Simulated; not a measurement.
CH7ClOSi3, SMILES O[C@H]1[SiH2][Si@@H](Cl)[SiH2]1.

Geometry: PBE-D3(BJ)/def2-SVP. The structure was generated by enumeration; whether it is a known compound was not checked. One conformer was computed; it need not be the lowest.

Two levels are set side by side: PBE/def2-SVPD and PBE0/def2-SVPD. Energy differences of separate SCF runs at the same geometry; the states with an electron removed or added have multiplicity 2 and 2. Differences are taken from unrounded values.

```csv
quantity,PBE0
vertical ionisation energy (eV),9.05
vertical singlet–triplet gap (eV),4.19
```

Problem. What does PBE give, and how far is it from PBE0? (An estimate is asked for; the answer gives what the named calculation found.)

Solution. 
```
quantity                            PBE  PBE minus PBE0
---------------------------------  ----  --------------
vertical ionisation energy (eV)    8.77           -0.28
vertical singlet–triplet gap (eV)  3.94           -0.25
```
